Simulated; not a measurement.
Worked example: the step energy

An elementary step of CH$_{4}$BClF$_{2}$, singlet (CH₃BF₂ ([CH3][B]([F])[F]) + HCl → BClF₂ ([F][B]([F])[Cl]) + CH₄; B–C, H–Cl broken or loosened, B–Cl, C–H formed or tightened). “Start” and “end” are the PBE0-D4/def2-TZVP structures reached by relaxing down either side of its saddle point, with the molecules still in contact.

Computed with an electronic-structure code (basis: def2-TZVPP and def2-QZVPP); correlated methods freeze the cores.

Energies in eV:

| quantity | end | start |
| --- | --- | --- |
| Hartree–Fock, triple zeta (X = 3) | -19689.06720 | -19688.37742 |
| Hartree–Fock, quadruple zeta (X = 4) | -19689.74611 | -19689.05223 |
| MP2 correlation, X = 3 | -26.52813 | -26.51873 |
| MP2 correlation, X = 4 | -28.87479 | -28.86989 |
| CCSD(T) correlation, X = 3 | -28.43290 | -28.46397 |

Task: Work out the step energy at the basis limit: extrapolate Hartree–Fock as E(X) = E∞ + A exp(−7.88 √X) and the MP2 correlation as E(X) = E∞ + B X^−2.97 (the exponents that Neese and Valeev fitted for def2-TZVPP and QZVPP), then add CCSD(T) − MP2 in triple zeta.

Result: Each step is linear, so take the differences first (end − start): Hartree–Fock -0.68978 (X = 3) and -0.69388 (X = 4); MP2 correlation -0.00940 and -0.00490; CCSD(T) correlation 0.03107.
Two points give E∞ = E(4) + w [E(4) − E(3)], with w = 1/(exp(7.88 (2 − √3)) − 1) = 0.1377 for Hartree–Fock and w = 1/((4/3)^2.97 − 1) = 0.7407 for the correlation.
Hartree–Fock: -0.69388 + 0.1377 × (-0.00410) = -0.6944 eV.
MP2 correlation: -0.00490 + 0.7407 × 0.00450 = -0.0016 eV.
CCSD(T) − MP2: 0.03107 − (-0.00940) = 0.0405 eV.
Sum: -0.6944 + (-0.0016) + 0.0405 = -0.6555 eV, or -15.12 kcal/mol. Plain CCSD(T) in triple zeta gives -0.6587 eV, so the larger basis shifts the result by 0.0032 eV.

The T1 diagnostic stays at or below 0.012.

Hydrogen chloride, the by-product of chloride precursors, can attack films and sites by steps of this kind.

Labels in which every atom is bracketed show which atoms are joined, not bond orders.

For scale, one of the runs: CCSD(T)/def2-TZVPP, 222 basis functions, launched by `dft run in.yaml --threads 4 --pin off --events-out ev --progress --plain --max-ram 9574MiB`. Time: 81 s of wall clock on 4 CPU threads of an Intel Xeon; the host was shared. Peak host memory: 3.7 GiB.
